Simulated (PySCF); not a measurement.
Species: C₆H₅FO.
Numbering: `[OH:1][c:2]1[cH:3][cH:4][cH:5][cH:6][c:7]1[F:8]` (hydrogens: H9 on O1; H10 on C3; H11 on C4; H12 on C5; H13 on C6)

Geometry (PBE0-D3(BJ)/def2-SVP, Å), atoms numbered from 1 in this order:
```
atom  x, y, z in Å
O1     2.3350   -0.0403   -0.4303
C2     1.0160   -0.2607   -0.2882
C3     0.4205   -1.4032   -0.8222
C4    -0.9491   -1.6151   -0.6706
C5    -1.7413   -0.6939    0.0133
C6    -1.1568    0.4528    0.5544
C7     0.2027    0.6490    0.3967
F8     0.8094    1.7389    0.9013
H9     2.5485    0.7949    0.0050
H10    1.0541   -2.1146   -1.3550
H11   -1.4006   -2.5145   -1.0945
H12   -2.8133   -0.8628    0.1291
H13   -1.7396    1.1996    1.0968
```

All values: CAM-B3LYP/def2-SVPD (PySCF, non-relativistic), on one gas-phase PBE0-D3(BJ)/def2-SVP geometry that isn't relaxed in the solvent. The solvent is an IEF-PCM continuum (cavity from Bondi-type radii × 1.2), and excitations are vertical TDDFT with non-equilibrium linear response and a frozen core. Specific hydrogen bonds and non-electrostatic terms are outside this model.

```json
{"run": "gas", "E − E(gas) (kcal/mol)": "0.00", "HOMO (eV)": "-7.99", "HOMO–LUMO gap (eV)": "8.59", "dipole (D)": "0.92", "lowest singlet (eV)": "5.24", "static polarisability (au)": "72.5"}
{"run": "P", "E − E(gas) (kcal/mol)": "-3.32", "HOMO (eV)": "-7.95", "HOMO–LUMO gap (eV)": "8.61", "dipole (D)": "1.12", "lowest singlet (eV)": "5.23", "static polarisability (au)": "91.3"}
{"run": "Q", "E − E(gas) (kcal/mol)": "-4.48", "HOMO (eV)": "-7.96", "HOMO–LUMO gap (eV)": "8.61", "dipole (D)": "1.19", "lowest singlet (eV)": "5.24", "static polarisability (au)": "98.9"}
```

The runs were made in acetone and chloroform. Which run belongs to which solvent?

P = chloroform, Q = acetone. The dielectric constants are 4.711 (chloroform), 20.49 (acetone), and the energy falls further as ε rises. The optical constants n² used for the excitations are 2.09, 1.85 in the same order. In this model the ground state sees the solvent through ε alone.

How constant is the ratio of the lowering to (ε − 1)/(2ε + 1)?

| solvent | (ε − 1)/(2ε + 1) | E − E(gas) (kcal/mol) | ratio (kcal/mol) | polarisation term (kcal/mol) |
| --- | --- | --- | --- | --- |
| chloroform | 0.356 | -3.32 | -9.3 | -3.56 |
| acetone | 0.464 | -4.48 | -9.6 | -4.92 |

The ratio changes by +3.5 % in size from chloroform to acetone. The polarisation term is half the interaction of the solute with the induced surface charges.

Rough CPU time on one thread of a shared machine: about 50 s. This is the whole response run at CAM-B3LYP/def2-SVPD in acetone, SCF included.

Time and hardware: 3 timed runs behind this (TDDFT CAM-B3LYP/def2-SVPD; inputs of 13 atoms) needed 48 s to 1.9 min of wall time each, on one thread (processor not recorded).
